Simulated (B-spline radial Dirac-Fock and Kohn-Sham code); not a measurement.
**Scattering functions of At⁷³⁺**

System: the At⁷³⁺ ion in the configuration [Ne] 3s2.

These are calculated numbers from an atomic code on a B-spline grid; the model is relativistic Hartree-Fock (Dirac-Fock) wave functions, averaged over the configuration. f₀ is the Fourier transform of the spherical electron density, S the Waller-Hartree incoherent function, and s = sin θ/λ. The electron scattering factor follows from the Mott-Bethe formula f_e = 0.023934 Å⁻¹·(Z − f₀)/s².

```
s (Å⁻¹)      f₀      S  f_e (Å)
      0  12.000  0.000        –
   0.05  11.998  0.003  698.888
    0.1  11.994  0.011  174.734
   0.15  11.986  0.024   77.668
    0.2  11.974  0.042   43.695
   0.25  11.960  0.066   27.970
    0.3  11.942  0.094   19.428
   0.35  11.922  0.128   14.278
    0.4  11.898  0.166   10.935
   0.45  11.871  0.209    8.643
    0.5  11.841  0.256    7.004
    0.6  11.773  0.364    4.868
    0.7  11.693  0.486    3.581
    0.8  11.603  0.623    2.745
    0.9  11.502  0.770    2.172
      1  11.392  0.928    1.762
    1.1  11.273  1.093    1.458
    1.2  11.146  1.264    1.228
    1.4  10.871  1.615    0.905
    1.6  10.573  1.968    0.696
    1.8  10.258  2.315    0.552
      2   9.931  2.647    0.449
    2.5   9.101  3.401    0.291
      3   8.297  4.059    0.204
    3.5   7.556  4.663    0.151
      4   6.886  5.240    0.117
      5   5.733  6.323    0.076
      6   4.762  7.274    0.053
```

f₀ starts at the number of electrons, 12, and has fallen to half at s ≈ 4.77 Å⁻¹. The sum of ⟨r²⟩ over the electrons is 0.08746 bohr². For an ion f_e diverges as s goes to zero, because of the net charge.
